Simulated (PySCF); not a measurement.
**Nuclear quadrupole coupling in `O[Si](O)(O)C1CC1`**

C3H8O3Si.
SMILES with atom numbers: `[OH:1][Si:2]([OH:3])([OH:4])[CH:5]1[CH2:6][CH2:7]1` (hydrogens: H8 on O1; H9 on O3; H10 on O4; H11 on C5; H12, H13 on C6; H14, H15 on C7)

Cartesian coordinates in Å at the GFN2-xTB level; atoms count from 1:
```
atom  x, y, z in Å
O1    -2.3785   -0.2892    0.6508
Si2   -1.1201   -0.3168   -0.3808
O3    -1.6548    0.2144   -1.8243
O4    -0.6417   -1.8626   -0.5480
C5     0.3068    0.7539    0.2327
C6     1.7174    0.4603   -0.2024
C7     1.3152    0.2205    1.2132
H8    -2.9929    0.4367    0.6077
H9    -1.1333    0.0394   -2.6018
H10   -0.6659   -2.4342    0.2131
H11    0.0842    1.8089    0.3501
H12    2.3725    1.2909   -0.4204
H13    1.8823   -0.3999   -0.8337
H14    1.2147   -0.8015    1.5460
H15    1.6898    0.8872    1.9759
```

Field gradients from the PBE0/pcSseg-1 density (PySCF, non-relativistic), principal values in atomic units, ordered |Vxx| ≤ |Vyy| ≤ |Vzz|:

| atom | Vxx | Vyy | Vzz |
| --- | --- | --- | --- |
| O1 | -0.3493 | -1.1687 | 1.5181 |
| O3 | -0.3494 | -1.1646 | 1.5140 |
| O4 | -0.3621 | -1.1382 | 1.5003 |

Find the asymmetry η = (Vxx − Vyy)/Vzz and the couplings χ = eQV/h (234.96 MHz × Q in barn × V in au), with Q(17O) = −0.0256 b.

| atom | environment | nucleus | η | χzz (MHz) | χxx (MHz) | χyy (MHz) |
| --- | --- | --- | --- | --- | --- | --- |
| O1 | silanol oxygen | 17O | 0.54 | -9.13 | 2.10 | 7.03 |
| O3 | silanol oxygen | 17O | 0.54 | -9.11 | 2.10 | 7.01 |
| O4 | silanol oxygen | 17O | 0.52 | -9.02 | 2.18 | 6.85 |

What is Vzz at O3 in SI units (1 au = 9.71736 × 10²¹ V/m²)?

1.5140 au = 14.712 × 10²¹ V/m².

Were the hydrogens deuterons (Q(2H) = 0.00286 b), χzz would run from 219 kHz (H11) to 348 kHz (H8, H10 and H9).

One conformer (not necessarily the lowest) at the GFN2-xTB geometry, without solvent, vibrations or thermal averaging. GFN2-xTB bond lengths can be off by several hundredths of an ångström, more for odd bonds, and the gradients follow them. With a basis this small, the couplings can be 20 % off.

Cost: the PBE0/pcSseg-1 NMR shielding run behind this (15 atoms in its input) needed 34 s (wall time) on one thread of Arm Neoverse N1, with a peak memory of 0.75 GiB. The host was shared, so the time is rough.
